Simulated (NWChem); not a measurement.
Molecule: C₂H₂F₂O₂; SMILES FC1(OCO1)F

```xyz
8

F      0.0000    -1.0747    -1.1625
C      0.0000     0.0000    -0.3624
F      0.0000     1.0747    -1.1625
O     -1.0275     0.0000     0.5742
C      0.0000     0.0000     1.5783
O      1.0275     0.0000     0.5742
H      0.0000    -0.9106     2.1845
H      0.0000     0.9106     2.1845
```
Atoms are numbered in this order, from 1.

Results from NWChem. Pople sets run with spherical d functions. The geometry was optimised at B3LYP/6-31G* (spherical d). Vzz is the largest principal value of the second derivative of the potential at the nucleus (NWChem prints the opposite sign); η is the asymmetry. Non-relativistic.

### Question
Estimate the computed values for PBE0/6-31G*. Quantities: Vzz O6 (a.u.); η O6.

### Answer
- Vzz O6 (a.u.) = -1.806
- η O6 = 0.76
